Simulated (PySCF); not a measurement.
C₂H₆SeSi.
SMILES with atom numbers: `[CH2:1]=[CH:2][SiH2:3][SeH:4]` (hydrogens: H5, H6 on C1; H7 on C2; H8, H9 on Si3; H10 on Se4)

Computed with PBE0-D3(BJ)/def2-SVP geometry optimisation, gas phase (PySCF).

(1) What internal coordinates does the optimisation give?

Answers

(1) 
```
          bond  length (Å)
         C1=C2       1.337
        C2–Si3       1.869
       Si3–Se4       2.289
         C1–H5       1.095
         C1–H6       1.097
         C2–H7       1.099
Si3–H8, Si3–H9       1.494
       Se4–H10       1.472
```

Bonds in one row agree within 0.01 Å and their mean is given. A selection of angles:
```
      angle  degrees
   C2–C1–H5    121.9
   C2–C1–H6    121.3
   H5–C1–H6    116.8
  C1–C2–Si3    124.4
   C1–C2–H7    118.5
  Si3–C2–H7    117.1
 C2–Si3–Se4    112.1
  C2–Si3–H8    109.9
  C2–Si3–H9    111.5
 Se4–Si3–H8    110.3
 Se4–Si3–H9    104.5
  H8–Si3–H9    108.4
Si3–Se4–H10     92.8
```

Dihedral angles: C1–C2–Si3–Se4 5° (synperiplanar); H10–Se4–Si3–C2 67° (synclinal). The mirror-image conformer, all signs reversed, is as good.

Of the pairs four or more bonds apart, Se4···H6 is among the closest relative to their van der Waals radii: 3.04 Å, 98 % of the sum of Bondi's values. Se4 (selenium bonded to Si and H) is bent (angle 92.8°). The 4 heavy atoms lie in one plane (0.020 Å rms). Si3 (SiH2 silicon) is distorted tetrahedral (angles from 104.5° to 112.1°).

PBE0-D3(BJ)/def2-SVP frequencies: not computed here. The numbers are those of one conformer (C1–C2–Si3–Se4 5°, C2–Si3–Se4–H 67°).

The PBE0-D3(BJ)/def2-SVP geometry optimisation behind this (10 atoms in its input) took 34 s (wall time) on one thread of Arm Neoverse V2, with a peak memory of 0.45 GiB. The host was shared with other jobs.
